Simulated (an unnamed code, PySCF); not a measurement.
Energy difference R1 + R2 → P1, each structure at its B3LYP-D3(BJ)/def2-SVP stationary point, reached from a drawn start (curvature not checked).
R1: Cl3Sb (SMILES [Cl][Sb]([Cl])[Cl]), charge 0, multiplicity 1.
R2, H6OSi2 (SMILES [SiH3]O[SiH3]) (charge 0, multiplicity 1, Z-matrix in Å and degrees):
```
O
Si 1 1.6579
Si 1 1.6579 2 149.44
H 2 1.4874 1 108.54 3 -180.00
H 3 1.4874 1 108.54 2 -180.00
H 2 1.4923 4 109.42 1 -120.43
H 3 1.4923 5 109.42 1 -120.43
H 3 1.4923 5 109.42 7 -119.14
H 2 1.4923 4 109.42 6 -119.14
```
P1, Cl3H6OSbSi2 (SMILES [Cl][Sb]([Cl])[Cl].[SiH3]O[SiH3]) (charge 0, multiplicity 1, Z-matrix in Å and degrees):
```
O
Si 1 1.6861
Si 1 1.6935 2 130.37
H 3 1.4823 1 108.67 2 -138.21
H 3 1.4828 4 111.83 1 121.62
H 2 1.4855 1 111.15 3 -58.89
H 2 1.4869 6 110.88 1 117.88
H 2 1.4891 6 109.81 7 121.44
H 3 1.4932 4 109.78 5 121.86
Sb 1 2.8555 2 107.38 6 101.43
Cl 10 2.3983 1 173.11 2 -89.88
Cl 10 2.3989 11 96.49 7 70.18
Cl 10 2.3998 11 96.55 12 98.96
```

P less R. No zero-point or thermal terms; no spin–orbit coupling. One arrangement of each flexible species, with no search for the lowest. No counterpoise correction.

Frozen-core correlation throughout. In cc and def2 sets filled d and f shells under p-block atoms count as core.

Programs: unnamed code (Gaussian orbitals); PySCF for the D3/D4 terms. Each number belongs to the level named beside it. Elements past Kr take the def2 small-core potentials, without spin–orbit coupling.

```json
[
 {"level": "SVWN5/def2-TZVPPD", "reaction energy (kcal/mol)": "-9.76"},
 {"level": "BLYP-D3(BJ)/def2-TZVPPD", "reaction energy (kcal/mol)": "-7.86"},
 {"level": "BLYP-D4/def2-TZVPPD", "reaction energy (kcal/mol)": "-7.36"},
 {"level": "r2SCAN/def2-TZVPPD", "reaction energy (kcal/mol)": "-4.25"},
 {"level": "r2SCAN-D3(BJ)/def2-TZVPPD", "reaction energy (kcal/mol)": "-5.95"},
 {"level": "B3LYP-D3(BJ)/def2-TZVPPD", "reaction energy (kcal/mol)": "-7.52"},
 {"level": "PBE0/def2-TZVPPD", "reaction energy (kcal/mol)": "-1.88"},
 {"level": "SCS-MP2/def2-QZVPPD", "reaction energy (kcal/mol)": "-4.01"},
 {"level": "CCSD(T)/def2-SVPD", "reaction energy (kcal/mol)": "?"}
]
```

Task: What belongs in the gaps?

Result: 
- CCSD(T)/def2-SVPD, reaction energy (kcal/mol): -11.86

The unnamed code is an electronic-structure program.
